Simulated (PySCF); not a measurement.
# Computed structure and properties of [Yb(Cp)(OCH3)2]−

System: [Yb(Cp)(OCH3)2]− (singlet in the valence; each metal's 4f electrons, 14 of them, lie in its core potential, out of spins and levels); start: template (Cs). Method: PySCF 2.14.0, RKS PBE0, Yb lcecp-0-SVP with ECP60, C def2-SVP, H def2-SVP, O def2-SVP; non-relativistic Hamiltonian with scalar-relativistic core potentials where named; density fitting; no spin-orbit coupling.

Input of the relaxation:

```python
mol = gto.M(atom='''
Yb     0.00000     0.00000    -0.12328
C      0.00000     1.21000     2.26522
C     -1.15080     0.37390     2.26522
C     -0.71120    -0.97890     2.26522
C      0.71120    -0.97890     2.26522
C      1.15080     0.37390     2.26522
H      0.00000     2.30000     2.31522
H     -2.18740     0.71070     2.31522
H     -1.35190    -1.86070     2.31522
H      1.35190    -1.86070     2.31522
H      2.18740     0.71070     2.31522
O      1.60200     0.00000    -1.55468
C      2.65340     0.00000    -2.49408
H      2.58200     0.89000    -3.11928
H      3.60910     0.00000    -1.96978
H      2.58200    -0.89000    -3.11928
O     -1.60200     0.00000    -1.55468
C     -2.65340     0.00000    -2.49408
H     -2.58200    -0.89000    -3.11928
H     -3.60910     0.00000    -1.96978
H     -2.58200     0.89000    -3.11928''',
    basis={'Yb': 'lcecp-0-SVP', 'C': 'def2-SVP', 'H': 'def2-SVP', 'O': 'def2-SVP'},
    ecp={'Yb': 'lcecp-0-SVP'},
    charge=-1, spin=0)
mf = dft.RKS(mol, xc='PBE0')
mf.grids.atom_grid = (50, 194)  # f atoms: unpruned, at least (60, 302)
mf = mf.density_fit()  # fitting sets: Yb AutoAux, C def2-universal-JKFIT, H def2-universal-JKFIT, O def2-universal-JKFIT
mf.conv_tol = 1e-08; mf.max_cycle = 55
mf.kernel(dm0)  # dm0: converged density of the start geometry
# quasi-Newton relaxation in Cartesian coordinates to a largest gradient under 0.00045 Eh/bohr, steps kept in the point group
```

Run from Python with OMP_NUM_THREADS=4; the lines above give its settings. Where DIIS fails, smearing, a level shift and second-order steps follow.
It took 5.2 min on 4 threads of Arm Neoverse V2 (shared host), from the converged density of the start.

Course of the relaxation:

```csv
step,energy above end (eV),largest force component within the symmetry (eV/Å)
0,0.6461,2.540
1,0.2560,1.524
2,0.1492,1.148
3,0.0962,0.948
4,0.0355,0.625
5,0.0188,0.388
6,0.0110,0.176
7,0.0076,0.050
14,0.0006,0.020
15,0.0004,0.024
16,0.0003,0.028
17,0.0002,0.023
18,0.0000,0.011
19,0.0000,0.006
```
(The steps between are left out.)

Relaxed geometry (Cs):

```xyz
21

Yb    0.0000   -0.0105   -0.3838
C     0.0000    1.2015    2.2203
C    -1.1462    0.3694    2.2258
C    -0.7090   -0.9751    2.2277
C     0.7090   -0.9751    2.2277
C     1.1462    0.3694    2.2258
H     0.0000    2.2942    2.2363
H    -2.1851    0.7048    2.2182
H    -1.3539   -1.8568    2.2392
H     1.3539   -1.8568    2.2392
H     2.1851    0.7048    2.2182
O     1.8431   -0.0050   -1.5659
C     2.9357    0.0030   -2.3586
H     2.9937    0.8809   -3.0562
H     3.9101    0.0263   -1.8008
H     3.0233   -0.8901   -3.0334
O    -1.8431   -0.0050   -1.5659
C    -2.9357    0.0030   -2.3586
H    -3.0233   -0.8901   -3.0334
H    -3.9101    0.0263   -1.8008
H    -2.9937    0.8809   -3.0562
```

| contact | Å |
| --- | --- |
| Yb1–C2 (Cp) | 2.872 |
| Yb1–O12 (OCH3) | 2.190 |
| Yb1–O17 (OCH3) | 2.190 |

On the finer grid (75, 302):

| Property | Result |
| --- | --- |
| HOMO | not given (4f levels lie in the core) |
| LUMO | not given (4f levels lie in the core) |
| Dipole about the centre of mass | 0.50 D |
| Set of Mulliken populations of Yb1 outside the core potential | s 2.16, p 6.33, d 0.77, f 0.01 |
| D3(BJ) dispersion energy (not in the energies) | -0.424 eV |

```json
{"atom": "Yb1", "Mulliken (e)": "0.72", "Löwdin (e)": "0.37", "spin (e)": "0.00"}
{"atom": "C2", "Mulliken (e)": "-0.14", "Löwdin (e)": "-0.12", "spin (e)": "0.00"}
{"atom": "C3", "Mulliken (e)": "-0.09", "Löwdin (e)": "-0.10", "spin (e)": "0.00"}
{"atom": "C4", "Mulliken (e)": "-0.12", "Löwdin (e)": "-0.11", "spin (e)": "0.00"}
{"atom": "C5", "Mulliken (e)": "-0.12", "Löwdin (e)": "-0.11", "spin (e)": "0.00"}
{"atom": "C6", "Mulliken (e)": "-0.09", "Löwdin (e)": "-0.10", "spin (e)": "0.00"}
{"atom": "H7", "Mulliken (e)": "-0.01", "Löwdin (e)": "0.02", "spin (e)": "0.00"}
{"atom": "H8", "Mulliken (e)": "0.00", "Löwdin (e)": "0.03", "spin (e)": "0.00"}
{"atom": "H9", "Mulliken (e)": "-0.01", "Löwdin (e)": "0.02", "spin (e)": "0.00"}
{"atom": "H10", "Mulliken (e)": "-0.01", "Löwdin (e)": "0.02", "spin (e)": "0.00"}
{"atom": "H11", "Mulliken (e)": "0.00", "Löwdin (e)": "0.03", "spin (e)": "0.00"}
{"atom": "O12", "Mulliken (e)": "-0.61", "Löwdin (e)": "-0.43", "spin (e)": "0.00"}
{"atom": "C13", "Mulliken (e)": "0.19", "Löwdin (e)": "0.03", "spin (e)": "0.00"}
{"atom": "H14", "Mulliken (e)": "-0.05", "Löwdin (e)": "-0.02", "spin (e)": "0.00"}
{"atom": "H15", "Mulliken (e)": "-0.05", "Löwdin (e)": "-0.03", "spin (e)": "0.00"}
{"atom": "H16", "Mulliken (e)": "-0.05", "Löwdin (e)": "-0.02", "spin (e)": "0.00"}
{"atom": "O17", "Mulliken (e)": "-0.61", "Löwdin (e)": "-0.43", "spin (e)": "0.00"}
{"atom": "C18", "Mulliken (e)": "0.19", "Löwdin (e)": "0.03", "spin (e)": "0.00"}
{"atom": "H19", "Mulliken (e)": "-0.05", "Löwdin (e)": "-0.02", "spin (e)": "0.00"}
{"atom": "H20", "Mulliken (e)": "-0.05", "Löwdin (e)": "-0.03", "spin (e)": "0.00"}
{"atom": "H21", "Mulliken (e)": "-0.05", "Löwdin (e)": "-0.02", "spin (e)": "0.00"}
```

The 4f levels lie in the core potential and are missing.

No frequency check is given here. The steps kept the symmetry Cs of the start, so a lower state may lie off it.

Taking off one Cp (charge -1, singlet; the rest: singlet) in vacuum, both parts rigid, costs 2.99 eV; the small basis without counterpoise inflates it.

Rigid scan of Cp along the line from its metal, all other atoms held (where the atom bridges, its other bond changes as well):

(distance to the ring centre (Å), energy (eV)): (2.31, 0.354), (2.41, 0.140), (2.51, 0.032), (2.61, 0.000), (2.71, 0.023), (2.81, 0.084), (3.01, 0.274), (3.31, 0.622), (3.71, 1.065), (4.21, 1.501)

Taking off one OCH3 (charge -1, singlet; the rest: singlet) in vacuum, both parts rigid, costs 4.24 eV; the small basis without counterpoise inflates it.

One start shape was tried, so this needn't be the lowest isomer.

An lcecp potential fixes the number of 4f electrons, so in runs with it no electron can move into or out of that shell.
